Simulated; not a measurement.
Pm, 61 electrons, occupied as [Xe] 4f5 6s1 5f1 (not the ground configuration). All-electron calculation, non-relativistic Kohn-Sham, PBEsol, spin-polarised, spherical densities, point nucleus; open shells are filled with parallel spins first (spin-orbit coupling, left out, can overturn this in heavy ions); relativity is left out, which matters for an element this heavy. Program: a radial shooting solver on a logarithmic mesh with Libxc functionals.

Unscreened Slater integrals over Kohn-Sham orbitals (cm^-1). They are taken over the spin-up orbitals.

F0(5f,5f): 12225
F2(5f,5f): 7044.2
F4(5f,5f): 4795.4
F6(5f,5f): 3587.5
F0(5f,6s): 15057
G3(5f,6s): 356.70
F0(5f,4f): 15117
F2(5f,4f): 157.51
F4(5f,4f): 19.124
F6(5f,4f): 9.5625
G0(5f,4f): 19.479
G2(5f,4f): 15.635
G4(5f,4f): 10.537
G6(5f,4f): 7.7385
F0(5f,5p): 15104
F2(5f,5p): 390.30
G2(5f,5p): 10.612
G4(5f,5p): 7.9210
F0(6s,6s): 47973
F0(6s,4f): 62246
G3(6s,4f): 2286.2
F0(6s,5p): 59493
G1(6s,5p): 4251.8
F0(4f,4f): 213220
F2(4f,4f): 98900
F4(4f,4f): 61580
F6(4f,4f): 44171
F0(4f,5p): 137330
F2(4f,5p): 48049
G2(4f,5p): 26292
G4(4f,5p): 20007
F0(5p,5p): 115180
F2(5p,5p): 61937

Derived for the open shells (J is the average intra-shell exchange parameter used in DFT+U). 4f: F4/F2 = 0.623, F6/F2 = 0.447, J = (286 F2 + 195 F4 + 250 F6)/6435 = 7978 cm^-1. 5f: F4/F2 = 0.681, F6/F2 = 0.509, J = (286 F2 + 195 F4 + 250 F6)/6435 = 597.8 cm^-1.

Time and hardware: the run behind this took 0.35 s (wall time) on one thread (processor not recorded).
